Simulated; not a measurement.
Results at the PBE0-D4/def2-TZVP geometry: LUMO energy (PBE/def2-TZVPP) -0.69 eV; HOMO–LUMO gap (PBE0/def2-TZVPP) 8.45 eV; HOMO energy (B3LYP/def2-TZVPP) -7.77 eV.

Which molecule gave them?
A. `S=CCB1C[SiH2]1`
B. `FC1(Cl)COC1`
C. `C[Si](O)([SiH3])S`
D. `[SiH3]NC(Cl)=[Se]`

B. The others give `[SiH3]NC(Cl)=[Se]`: -2.61, 4.54, -6.11; `S=CCB1C[SiH2]1`: -2.90, 4.37, -6.11; `C[Si](O)([SiH3])S`: -0.77, 7.44, -7.12.

B3LYP here is the variant with VWN-RPA as its local correlation; programs differ in this.

Wall-clock time of a run on species here: PBE0-D4/def2-TZVP vibrational analysis, 2.8 min. It ran on 4 threads (processor not recorded). Development build of the program.
